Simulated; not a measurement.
Reactions of C$_{3}$H$_{9}$AlOS, SMILES `C[CH2][Al]([SH])[O]C`.

Calculated with an electronic-structure code (gas phase, PBE0-D4/def2-TZVP geometries, no zero-point term in ΔE). CCSD(T)/CBS is the MP2 limit (def2-TZVPP, def2-QZVPP) plus CCSD(T) − MP2 in def2-TZVPP, frozen cores. This one scheme is used for every species. Functionals use def2-TZVPP. For Br, Ga, Ge outer-core shells are correlated without core-valence functions, which leaves a few kJ/mol of doubt a bond. Scalar relativity is left out up to krypton. One conformer a species, not always the lowest.

```tsv
reaction	CCSD(T)/CBS(def2) (kJ/mol)
`C[CH2][Al]([SH])[O]C` + `C#CCCF` → `C[O][Al]([F])[SH]` + `C#CCCCC`	-241
`C[CH2][Al]([SH])[O]C` + `[F][GaH][SH]` → `C[CH2][AlH][SH]` + `C[O][Ga]([F])[SH]`	87
`C[CH2][Al]([SH])[O]C` + `C=C1C=C1O` → `C[CH2][Al]([OH])[SH]` + `C=C1C=C1OC`	?
`C[CH2][Al]([SH])[O]C` + `CCC(=O)O` → `C[O][AlH][SH]` + `CCC(C)C(=O)O`	28
`C[CH2][Al]([SH])[O]C` + `[OH][AlH][Cl]` → `C[CH2][Al]([OH])[Cl]` + `C[O][AlH][SH]`	?
`C[CH2][Al]([SH])[O]C` + `N[SiH]` → `CC[Si]N` + `C[O][AlH][SH]`	-1
`C[CH2][Al]([SH])[O]C` + `[OH][GeH]([OH])[Cl]` → `C[O][GeH]([OH])[Cl]` + `C[CH2][Al]([OH])[SH]`	-4
`C[CH2][Al]([SH])[O]C` + `O[SiH](O)Br` → `CO[SiH](O)Br` + `C[CH2][Al]([OH])[SH]`	-6
```

Task: Fill in the missing values. (An estimate is asked.)

Result: the program gave: `C[CH2][Al]([SH])[O]C` + `C=C1C=C1O` → `C[CH2][Al]([OH])[SH]` + `C=C1C=C1OC`: -17.6 kJ/mol; `C[CH2][Al]([SH])[O]C` + `[OH][AlH][Cl]` → `C[CH2][Al]([OH])[Cl]` + `C[O][AlH][SH]`: -0.7 kJ/mol.

Largest T1 diagnostic: 0.015, for `N[SiH]`.

Wall times of runs on species here (5 to 17 atoms): PBE0-D4/def2-TZVPP single point (21 runs), 0.9 to 8.5 s each on 2 to 4 threads, plus one NVIDIA H100 GPU for 4 of the runs; PBE0-D4/def2-TZVP vibrational analysis (16 runs), 18 s to 6.4 min each on 2 to 4 threads, plus one NVIDIA H100 GPU for 3 of the runs. They ran on various AMD EPYC, Arm Neoverse and Intel Xeon processors (where recorded). Some hosts and some GPUs were shared, and the program was a development build.
